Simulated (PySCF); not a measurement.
Intended: H₅NOSeSi (SMILES N[Se]O[SiH3]), singlet, at a GFN2-xTB geometry, HF/6-31G, IEF-PCM(water) in PySCF.

PySCF was given this input:
```python
from pyscf import gto, scf, solvent

mol = gto.M(
    atom='''
Se   -0.628113    0.096688    0.808237
N    -0.733959    1.696793   -0.038259
H    -0.533220    2.496236    0.549298
H    -1.593309    1.838642   -0.552885
O     0.875316   -0.552399    0.014695
Si    1.249703   -0.871316   -1.539486
H     0.298032   -1.818388   -2.126413
H     2.578894   -1.426921   -1.320590
H     1.244768    0.363109   -2.326420
''',
    basis='6-31g',
    charge=0,
    spin=0,
    verbose=4,
)

mf = scf.RHF(mol)
mf = mf.PCM()
mf.with_solvent.method = 'IEFPCM-SMD'
mf.with_solvent.eps = 78.3553
mf.kernel()
```

What the program printed (banner, timings and long lists left out):

```
[INPUT]  8 H      2.578894000000  -1.426921000000  -1.320590000000 AA    4.873403364284  -2.696489891391  -2.495553422839 Bohr   0.0
[INPUT]  9 H      1.244768000000   0.363109000000  -2.326420000000 AA    2.352270608623   0.686176563365  -4.396296650711 Bohr   0.0

nuclear repulsion = 357.120195924272
number of shells = 38
number of NR pGTOs = 200
number of NR cGTOs = 68
basis = 6-31g
ecp = {}

******** <class 'pyscf.solvent._attach_solvent.PCMRHF'> ********
method = PCMRHF
initial guess = minao
damping factor = 0
level_shift factor = 0
DIIS = <class 'pyscf.scf.diis.CDIIS'>
diis_start_cycle = 1
diis_space = 8
diis_damp = 0
SCF conv_tol = 1e-09
SCF conv_tol_grad = None
SCF max_cycles = 50
direct_scf = True
direct_scf_tol = 1e-13
******** <class 'pyscf.solvent.pcm.PCM'> (In testing) ********

WARN: PCM is an experimental feature. It is still in testing.
Features and APIs may be changed in the future.

lebedev_order = 29 (302 grids per sphere)
eps = 78.3553
frozen = False
Set gradient conv threshold to 3.16228e-05
Initial guess from minao.
Traceback (most recent call last):
  File "input.py", line 25, in <module>
  File "<string>", line 2, in kernel
  File "site-packages/pyscf/scf/hf.py", line 2099, in scf
  File "site-packages/pyscf/scf/hf.py", line 132, in kernel
  File "site-packages/pyscf/solvent/_attach_solvent.py", line 88, in get_veff
  File "site-packages/pyscf/solvent/ddcosmo.py", line 764, in kernel
  File "site-packages/pyscf/solvent/pcm.py", line 470, in _get_vind
  File "site-packages/pyscf/solvent/pcm.py", line 445, in build
RuntimeError: Unknown implicit solvent model: IEFPCM-SMD
```

Q: Find the mistake and give the fix.

A: The model's name is misspelt. The program stops before any SCF cycle: `RuntimeError: Unknown implicit solvent model: IEFPCM-SMD`. Mend: 'IEF-PCM'.
```diff
 mf = mf.PCM()
-mf.with_solvent.method = 'IEFPCM-SMD'
+mf.with_solvent.method = 'IEF-PCM'
 mf.with_solvent.eps = 78.3553
```
The mended run converges to -2820.49989 Eh.
